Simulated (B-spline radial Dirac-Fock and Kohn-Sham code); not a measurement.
Electron momentum distribution of Rf⁹⁷⁺: Compton profiles

System: Rf⁹⁷⁺, configuration [He] 2s2 2p3 (predicted ground configuration).

The run's input, task.json:

```json
{"items": [{
  "Z": 104,
  "q": 97,
  "cfg": [[1, 0, 2], [2, 0, 2], [2, 1, 3]],
  "A": 267,
  "rrms": 5.9532,
  "do": ["scatter"],
  "s": [0.0, 0.05, 0.1, 0.15, 0.2, 0.25, 0.3, 0.35, 0.4, 0.45, 0.5, 0.6, 0.7, 0.8, 0.9, 1.0, 1.1, 1.2, 1.4, 1.6, 1.8, 2.0, 2.5, 3.0, 3.5, 4.0, 5.0, 6.0],
  "pz": [0, 0.1, 0.2, 0.3, 0.4, 0.5, 0.6, 0.8, 1.0, 1.2, 1.4, 1.6, 1.8, 2.0, 2.5, 3.0, 4.0, 5.0, 7.0, 10.0, 15.0, 20.0, 30.0, 40.0, 60.0, 100.0],
  "hv_scatter": [5000, 8047.8, 10000, 30000, 50000, 100000, 500000, 1000000]
}]}
```

Command: `python xray_run.py task.json out`

Level of theory: the impulse approximation on Dirac-Fock orbitals of the configuration average with a finite nucleus; an atomic code on a B-spline grid. pz is in atomic units of momentum; subshell profiles are per electron, for a selection of subshells; open shells are spread over both j values by their weights.

```
 pz   J total   J 2s1/2   J 2p1/2   J 2p3/2
  0   0.09000    0.0213    0.0100    0.0127
1.6   0.08978    0.0212    0.0100    0.0127
1.8   0.08972    0.0212    0.0100    0.0127
  2   0.08966    0.0211    0.0100    0.0127
2.5   0.08947    0.0210    0.0100    0.0127
  3   0.08924    0.0209    0.0100    0.0127
  4   0.08865    0.0206    0.0100    0.0127
  5   0.08791    0.0203    0.0100    0.0127
  7   0.08596    0.0194    0.0100    0.0126
 10   0.08200    0.0176   0.00997    0.0125
 15   0.07323    0.0139   0.00976    0.0121
 20   0.06296    0.0101   0.00932    0.0111
 30   0.04299   0.00435   0.00775   0.00817
 40   0.02828   0.00160   0.00575   0.00514
 60   0.01364  0.000526   0.00262   0.00163
100  0.004947  0.000415  0.000515  0.000166
```

J(0) = 0.09000. The 2s1/2 subshell gives the largest part, 47 %.

Mean momentum ⟨p⟩ by subshell (a.u.): 1s1/2 145, 2s1/2 52.7, 2p1/2 67.2, 2p3/2 49.5.

Values without a named source are computed, but for edge energies of neutral atoms, which are taken from tables.
